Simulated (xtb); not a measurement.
Cl4Fe, charge +1, sextet, geometry from GFN2-xTB of the parent state (such geometries of metal compounds can be far from the true shape) (a state made from the parent by changing its charge; the spin is typed, not shown lowest). The run ends with no HOMO–LUMO gap and with electrons spread in fractions over degenerate levels, so its energy isn't that of a single sextet configuration.

Here is a job for xtb.
```
$ xtb mol.xyz --gfn 0 --chrg 1 --uhf 5 --json

# file mol.xyz
5

Fe    -0.00000000    -0.00000000    -0.00000000
Cl     1.71855113    -0.56358205    -1.20848796
Cl     0.65566275     0.46239914     2.02182572
Cl    -0.95592471     1.74942799    -0.87016982
Cl    -1.41828916    -1.64824508     0.05683206
```

### Question
What does this run give for the total energy, partial charges in atom order?

### Answer

```json
{
  "total_energy": "-18.5966 Eh",
  "partial_charges_in_atom_order": "Fe1 0.93, Cl2 0.02, Cl3 0.02, Cl4 0.02, Cl5 0.02"
}
```
